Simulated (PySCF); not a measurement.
## Removing an electron from `C[N+]1(C)CC[CH2][AlH2-]1`

Compound: C₅H₁₄AlN.
Cartesian coordinates in Å at the PBE0-D3(BJ)/def2-SVP level; atoms count from 1:
```xyz
21
C5H14AlN angstrom
C     -1.2548    1.4546   -0.2169
N     -0.4091    0.2967    0.0800
C     -1.2194   -0.7782    0.6627
C      0.3043   -0.1691   -1.1337
C      1.4678   -1.0806   -0.7653
C      2.3771   -0.3903    0.2599
Al     1.1755    0.7583    1.3775
H     -2.0341    1.1954   -0.9559
H     -0.6368    2.2727   -0.6089
H     -1.7410    1.8032    0.7047
H     -1.7079   -0.4157    1.5762
H     -0.5832   -1.6284    0.9386
H     -1.9870   -1.1197   -0.0549
H     -0.4151   -0.6460   -1.8262
H      0.6960    0.7316   -1.6340
H      1.0746   -2.0280   -0.3584
H      1.9879   -1.3609   -1.6985
H      3.1019    0.2586   -0.2634
H      2.9741   -1.1303    0.8161
H      0.6320    0.2337    2.7972
H      1.3103    2.3513    1.1928
```

Level: B3LYP/def2-SVPD (PySCF). Frontier orbitals with their largest atomic shares (Löwdin; up to four atoms above 4 %):

| orbital | ε (eV) | main atoms |
| --- | --- | --- |
| HOMO−3 | -9.06 | C6 24 %, C5 23 %, H16 14 %, H18 12 % |
| HOMO−2 | -8.11 | N2 36 %, Al7 18 %, H20 10 %, H21 7 % |
| HOMO−1 | -7.00 | Al7 35 %, H21 29 %, H20 26 % |
| HOMO | -6.57 | ? |
| LUMO | 0.01 | Al7 14 %, C1 10 %, C3 10 %, C4 7 % |
| LUMO+1 | 0.50 | Al7 39 %, C6 8 %, H20 7 %, H21 6 % |
| LUMO+2 | 0.76 | Al7 26 %, H8 8 %, C1 8 %, C5 8 % |

Problem. What vertical ionisation energy does ΔSCF give, and how far is −ε(HOMO) from it?

Solution. ΔSCF: 8.70 eV (839 kJ/mol; threshold wavelength 143 nm); ⟨S²⟩ of the doublet left behind is 0.755, against 0.75 for a pure doublet. −ε(HOMO) is 6.57 eV, 2.13 eV below it. In exact Kohn–Sham theory the two would be equal; B3LYP (global hybrid, 20 % exact exchange) falls short of its own ΔSCF value by 24 %.

Problem. On which atoms does the HOMO lie?

Solution. C6 (ring CH2 carbon) 41 %, Al7 (aluminium bonded to C, N and 2 H) 21 %, C5 (ring CH2 carbon) 9 %, H20 (Al–H hydrogen) 6 %. The HOMO−1 lies 0.43 eV lower.

Problem. What kinetic energy would electrons from this vertical process carry with 118.2 nm light (10.49 eV)?

Solution. 10.49 − 8.70 = 1.79 eV.

Problem. How many of the 10 lowest singlet excitations (vertical TDDFT, same level) lie below the ionisation energy?

Solution. All 10; they run from 5.82 to 7.29 eV.

The structure is a single PBE0-D3(BJ)/def2-SVP conformer in the gas phase; no vibrational or solvent corrections.

These values come from a run that also computed excited states and ΔSCF ions. Hardware: one thread, Arm Neoverse V1, no GPU, shared host. Cost: 4.4 min wall.
